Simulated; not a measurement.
`OC(Cl)C[SiH3]` + H₂O → `OC(O)C[SiH3]` + HCl  (formal hydrolysis of a C–Cl bond)

Computed with an electronic-structure code on PBE0-D4/def2-TZVP structures; ΔE is electronic, products minus reactants. CBS: MP2 limit from def2 TZ/QZ plus the TZ coupled-cluster correction, frozen cores. This one scheme is used for every species. Functionals use def2-TZVPP. Each species was taken in one conformer, which may not be the lowest.

```
             level  ΔE (kJ/mol)
           ωB97X-V         -7.1
SCS-MP2/def2-QZVPP          2.1
```

(1) What does CCSD(T)/CBS give? (Best estimate.)

Largest T1 diagnostic among the species: 0.011.

Results:

(1) Computed: +1.4 kJ/mol. The listed levels differ from it by -8.5, 0.7 kJ/mol.

Leaving LDA and LC-ωPBE aside and taking each functional with its dispersion term where it has one, the values, not all of them listed here, spread over 11.8 kJ/mol, from CAM-B3LYP-D4 to revPBE-D4. LDA lies −8.1 kJ/mol from PBE without D4. In def2-TZVPP, CCSD(T) changes the Hartree–Fock value by +6.5 kJ/mol (the triples alone add +2.3 kJ/mol) and MP2 changes it by +13.9 kJ/mol. At CCSD(T), def2-SVP lies −28.5 kJ/mol from the extrapolated value and def2-TZVPP −8.0 kJ/mol.

CCSD(T)/CBS has its own doubt, a few kJ/mol and more with outer-core shells, so smaller differences from it don't rank the levels.

Wall times of runs on species here (2 to 13 atoms): CCSD(T)/def2-QZVPP single point (2 runs), 0.95 to 1.4 s each on 2 threads; CCSD(T)/def2-TZVPP single point (4 runs), 0.25 s to 4.7 min each on 2 to 4 threads. The processor was Arm Neoverse V1 (where recorded). Some hosts were shared, so the times are rough. The program was a development build.
